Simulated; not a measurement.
An input meant for ReO3Br (ReBrO3) (charge 0, singlet).

```yaml
crystal:
  periodic: [false, false, false]
  atoms:
    - {symbol: Re, position_ang: [0.063333, 0.109372, 0.045473]}
    - {symbol: O, position_ang: [0.078770, 0.100801, 1.736721]}
    - {symbol: O, position_ang: [1.655898, 0.127015, -0.523783]}
    - {symbol: O, position_ang: [-0.734443, 1.499355, -0.495015]}
    - {symbol: Br, position_ang: [-1.063558, -1.836533, -0.763396]}
basis:
  gaussian: {orbitals: def2-mTZVPP}
hamiltonian: {xc: {name: HF}}
correlation: {method: mp2, frozen_orbitals: {Re: 9}}
output: {forces: true}
```

```sh
$ dft run in.yaml --threads 4 --pin off --events-out ev --progress --plain --max-ram 3916MiB
```

Output, abridged:

```
Functional definition: HF
  name "HF"
  cite "Fock, Z. Phys. 61, 126 (1930) doi:10.1007/BF01340294"
  parent pbe
  exchange = exact_x
  correlation = 0
Error: "frozen_orbitals" has no count for O
```

**Question.** What is wrong with this run?

**Answer.** Frozen orbitals are typed for one element alone, and the program wants a count for each (the count typed has to fit that element's core, too). The input was rejected before any iteration.

Cost: the run behind this (5 atoms in its input) lasted 0.05 s of wall time on 4 threads of Arm Neoverse V2. The host was shared, and the program was a development build.
